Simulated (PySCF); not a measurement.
**Two-component Hartree-Fock for Ra⁵²⁺ (radium, charge +52)**

Start: [Kr]. Calculated with PySCF 2.14 in an even-tempered Gaussian basis (18 s from 3.4 bohr⁻², ratio 2.6; 16 p from 4.4 bohr⁻², ratio 2.6; 11 d from 4.4 bohr⁻², ratio 2.6; 5 f from 4.6 bohr⁻², ratio 2.8): generalised Hartree-Fock with the X2C-1e Hamiltonian and a Gaussian nucleus; spin-orbit coupling (SO) screened by Boettger's factors.

```tsv
spinor shell	electrons	ε, screened SO (eV)	weight of nominal j (screened SO)	rms radius, screened SO (bohr)
1s1/2	2	-107288.1	1.000	0.0163
2s1/2	2	-22155.6	1.000	0.0660
2p1/2	2	-21417.5	1.000	0.0555
2p3/2	4	-18333.1	1.000	0.0645
3s1/2	2	-7557.1	1.000	0.166
3p1/2	2	-7230.9	1.000	0.158
3p3/2	4	-6494.3	1.000	0.175
3d3/2	4	-5985.9	1.000	0.152
3d5/2	6	-5832.5	1.000	0.156
4s1/2	2	-3548.8	1.000	0.337
4p1/2	2	-3396.2	1.000	0.331
4p3/2	4	-3155.3	1.000	0.356
```

| quantity | screened SO |
| --- | --- |
| E (hartree) | -22999.93954 |
| M_J | 0 |
| ⟨J²⟩ | 0.000 |
| ⟨L²⟩ | 0.174 |
| ⟨S²⟩ | 0.174 |

Breit and QED terms are absent; they matter most for the inner s and p1/2 levels.

Densities and radii are taken from the X2C orbitals without a picture-change correction, which distorts them close to the nucleus.

The PySCF run behind this took 18 s of wall time on one thread of Arm Neoverse V1. The host was shared with other jobs, which can slow a run. Work shared with other runs, such as the integrals, isn't counted.
